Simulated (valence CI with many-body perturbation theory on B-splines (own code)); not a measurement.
# E1 line list for Fl LXXXIII

Calculated by relativistic CI+MBPT: four valence electrons over a frozen Dirac-Fock core [Ar] 3d10, a basis of 11 s, 11 p, 10 d, 8 f, 5 g, 2 h functions for each j, with the one-electron correlation potential Σ1 (screened to all orders), the two-electron term Σ2, the three-electron term Σ3, Breit, model QED; selected single and double excitations, second order for the rest, scaled by the run's own slope (own B-spline code, finite nucleus).

The last digits are not significant, and no measured levels were compared; by estimate large intervals hold to a few tenths of a per cent, small ones and those within an open d or f shell to about a per cent. Among the levels kept, up to 600 cm⁻¹ of a level comes from second order outside the variational space, and about a tenth of that is noise between levels of different J, which matters for small intervals. The list stops below the first excitations out of the core. The start configuration was taken from a lighter ion of the sequence.

Lines 51 to 100 of 600 in falling wavelength, among levels below 3326.8 eV, chosen from the strongest by gf and those to the six lowest levels. Wavelengths and rates use the calculated energies. Electric multipoles are in the length gauge with retardation, E1 and E2 with the static RPA response of the core. Weak lines are less certain than strong ones. Lines between different terms over intervals too small for the method are left out, as are lines whose strength nearly cancels. Where a level lies close to another of its J and parity, the split of strength between their lines is uncertain. The highest levels of a list are the least certain.

Levels are named by their leading jj configuration (3d3/2^4 stands for four electrons in 3d with j = 3/2), which in mixed levels can hold well under half, so a name can repeat and another be missing. Letters in brackets count levels of one name in rising energy.

| λ vac (Å) | Upper | Lower | A (s⁻¹) | S (a.u.) |
| --- | --- | --- | --- | --- |
| 57.73 | (4p1/2^2 4p3/2 4d5/2) J=3 | (4s 4p1/2 4p3/2 4d5/2) J=3 [d] | 4.84e+10 | 3.22e-02 |
| 57.72 | (4s 4p1/2^2 4f7/2) J=4 | (4s^2 4p1/2 4f7/2) J=3 | 8.90e+10 | 7.60e-02 |
| 57.62 | (4s 4p1/2 4p3/2 4d5/2) J=1 [c] | (4s^2 4p3/2 4d5/2) J=1 | 6.12e+10 | 1.73e-02 |
| 57.58 | (4s 4p1/2^2 4p3/2) J=2 | (4s^2 4p1/2 4p3/2) J=1 | 5.03e+10 | 2.37e-02 |
| 57.04 | (4p1/2^2 4p3/2 4d3/2) J=0 | (4s 4p1/2 4p3/2 4d3/2) J=1 [b] | 1.46e+11 | 1.34e-02 |
| 57.00 | (4s 4p1/2 4p3/2 4d5/2) J=2 [c] | (4s^2 4p3/2 4d5/2) J=1 | 6.25e+10 | 2.85e-02 |
| 56.98 | (4p1/2^2 4p3/2 4d5/2) J=4 | (4s 4p1/2 4p3/2 4d5/2) J=4 [b] | 3.30e+10 | 2.71e-02 |
| 56.98 | (4p1/2^2 4p3/2 4d3/2) J=2 | (4s 4p1/2 4p3/2 4d3/2) J=2 [b] | 5.28e+10 | 2.41e-02 |
| 56.95 | (4s 4p1/2 4p3/2 4f7/2) J=2 [c] | (4s^2 4p3/2 4f7/2) J=2 | 4.48e+10 | 2.04e-02 |
| 56.94 | (4s 4p1/2^2 4d3/2) J=1 | (4s^2 4p1/2 4d3/2) J=2 | 9.93e+10 | 2.71e-02 |
| 56.86 | (4s 4p1/2 4d3/2 4d5/2) J=4 [c] | (4s^2 4d3/2 4d5/2) J=3 | 1.80e+10 | 1.47e-02 |
| 56.84 | (4p1/2^2 4p3/2 4d3/2) J=1 | (4s 4p1/2 4p3/2 4d3/2) J=1 [c] | 7.73e+10 | 2.10e-02 |
| 56.75 | (4s 4p1/2^2 4f5/2) J=2 | (4s^2 4p1/2 4f5/2) J=3 | 1.03e+11 | 4.64e-02 |
| 56.59 | (4s 4p1/2 4p3/2 4d5/2) J=2 [b] | (4s^2 4p3/2 4d5/2) J=2 | 5.42e+10 | 2.42e-02 |
| 56.57 | (4p1/2^2 4p3/2 4d3/2) J=1 | (4s 4p1/2 4p3/2 4d3/2) J=2 [c] | 6.24e+10 | 1.67e-02 |
| 56.56 | (4p1/2^2 4p3/2 4d3/2) J=3 | (4s 4p1/2 4p3/2 4d3/2) J=3 [c] | 8.13e+10 | 5.08e-02 |
| 56.34 | (4s 4p1/2 4p3/2 4f7/2) J=2 [b] | (4s^2 4p3/2 4f7/2) J=3 | 3.24e+10 | 1.43e-02 |
| 56.34 | (4s 4p1/2 4p3/2 4f5/2) J=2 [b] | (4s^2 4p3/2 4f5/2) J=3 | 3.29e+10 | 1.45e-02 |
| 55.99 | (4s 4p1/2^2 4f7/2) J=3 | (4s^2 4p1/2 4f7/2) J=4 | 1.03e+11 | 6.22e-02 |
| 55.86 | (4s 4p1/2^2 4f5/2) J=3 | (4s^2 4p1/2 4f5/2) J=3 | 6.15e+10 | 3.70e-02 |
| 55.75 | (4s 4p1/2^2 4f7/2) J=3 | (4s^2 4p1/2 4f7/2) J=3 | 3.09e+10 | 1.85e-02 |
| 55.69 | (4s 4p1/2 4p3/2 4f7/2) J=3 [e] | (4s^2 4p3/2 4f7/2) J=2 | 8.60e+10 | 5.13e-02 |
| 55.26 | (4p1/2^2 4p3/2 4d5/2) J=1 | (4s 4p1/2 4p3/2 4d5/2) J=2 [c] | 1.15e+11 | 2.88e-02 |
| 55.08 | (4p1/2^2 4p3/2 4d5/2) J=2 | (4s 4p1/2 4p3/2 4d5/2) J=2 [b] | 6.95e+10 | 2.86e-02 |
| 55.06 | (4s 4p1/2^2 4d5/2) J=2 | (4s^2 4p1/2 4d5/2) J=3 | 1.09e+11 | 4.49e-02 |
| 54.94 | (4s 4p1/2^2 4d3/2) J=2 | (4s^2 4p1/2 4d3/2) J=2 | 7.35e+10 | 3.01e-02 |
| 54.89 | (4s 4p1/2 4p3/2 4f7/2) J=3 [a] | (4s^2 4p3/2 4f5/2) J=4 [b] | 4.86e+10 | 2.77e-02 |
| 54.89 | (4s 4p1/2 4p3/2 4f7/2) J=4 [c] | (4s^2 4p3/2 4f7/2) J=4 | 3.60e+10 | 2.64e-02 |
| 54.83 | (4s 4p1/2 4p3/2 4f7/2) J=5 [c] | (4s^2 4p3/2 4f7/2) J=4 | 1.90e+10 | 1.70e-02 |
| 54.83 | (4s 4p1/2 4p3/2 4d5/2) J=3 [d] | (4s^2 4p3/2 4d5/2) J=3 | 6.34e+10 | 3.61e-02 |
| 54.69 | (4p1/2^2 4p3/2 4d5/2) J=1 | (4s 4p1/2 4p3/2 4d5/2) J=1 [c] | 7.88e+10 | 1.91e-02 |
| 54.68 | (4s 4p1/2 4p3/2 4f7/2) J=3 [d] | (4s^2 4p3/2 4f7/2) J=4 | 8.06e+10 | 4.55e-02 |
| 54.57 | (4s 4p1/2 4d3/2 4d5/2) J=3 [c] | (4s^2 4p3/2 4f5/2) J=4 [a] | 5.61e+10 | 3.15e-02 |
| 54.55 | (4p1/2^2 4d3/2^2) J=2 | (4s 4p1/2 4d3/2^2) J=3 | 1.33e+11 | 5.31e-02 |
| 54.44 | (4s 4p1/2 4p3/2 4f7/2) J=4 [c] | (4s^2 4p3/2 4f7/2) J=3 | 3.16e+10 | 2.27e-02 |
| 54.42 | (4s 4p1/2^2 4d5/2) J=2 | (4s^2 4p1/2 4d5/2) J=2 | 3.06e+10 | 1.22e-02 |
| 54.41 | (4s 4p1/2 4p3/2 4d5/2) J=4 [b] | (4s^2 4p3/2 4d5/2) J=4 | 4.16e+10 | 2.97e-02 |
| 54.31 | (4s 4p1/2 4p3/2 4f7/2) J=4 [d] | (4s^2 4p3/2 4f7/2) J=4 | 1.82e+10 | 1.30e-02 |
| 54.28 | (4s 4p1/2 4p3/2 4f7/2) J=4 [c] | (4s^2 4p3/2 4f7/2) J=5 | 2.56e+10 | 1.82e-02 |
| 54.23 | (4s 4p1/2 4p3/2 4f7/2) J=5 [c] | (4s^2 4p3/2 4f7/2) J=5 | 6.45e+10 | 5.59e-02 |
| 54.13 | (4s 4p1/2 4p3/2 4d5/2) J=2 [d] | (4s^2 4p3/2 4d5/2) J=3 | 8.29e+10 | 3.25e-02 |
| 54.04 | (4p1/2^2 4p3/2 4d5/2) J=2 | (4s 4p1/2 4p3/2 4d5/2) J=1 [a] | 3.84e+10 | 1.50e-02 |
| 53.93 | (4s 4p1/2 4p3/2 4f5/2) J=2 [d] | (4s^2 4d3/2 4d5/2) J=3 | 5.87e+10 | 2.27e-02 |
| 53.72 | (4s 4p1/2 4p3/2 4f7/2) J=4 [d] | (4s^2 4p3/2 4f7/2) J=5 | 6.72e+10 | 4.62e-02 |
| 53.47 | (4s 4p1/2 4p3/2 4f7/2) J=3 [b] | (4s^2 4p3/2 4f5/2) J=4 [b] | 3.78e+10 | 1.99e-02 |
| 53.46 | (4p1/2^2 4p3/2 4d5/2) J=2 | (4s 4p1/2 4p3/2 4d5/2) J=3 [b] | 9.33e+10 | 3.52e-02 |
| 53.39 | (4p1/2^2 4p3/2 4d5/2) J=3 | (4s 4p1/2 4p3/2 4d5/2) J=4 [c] | 8.20e+10 | 4.31e-02 |
| 53.17 | (4s 4p1/2^2 4p3/2) J=1 | (4s^2 4p1/2 4p3/2) J=2 | 1.33e+11 | 2.95e-02 |
| 53.15 | (4s 4p1/2 4p3/2^2) J=1 [a] | (4s^2 4p3/2^2) J=2 | 5.87e+10 | 1.30e-02 |
| 53.00 | (4s 4p1/2 4p3/2^2) J=2 [b] | (4s^2 4p3/2^2) J=2 | 7.90e+10 | 2.90e-02 |

The calculation behind this took 1.7 min of wall time on one thread of Intel Xeon 6975P-C (Granite Rapids). The host was shared with other jobs.
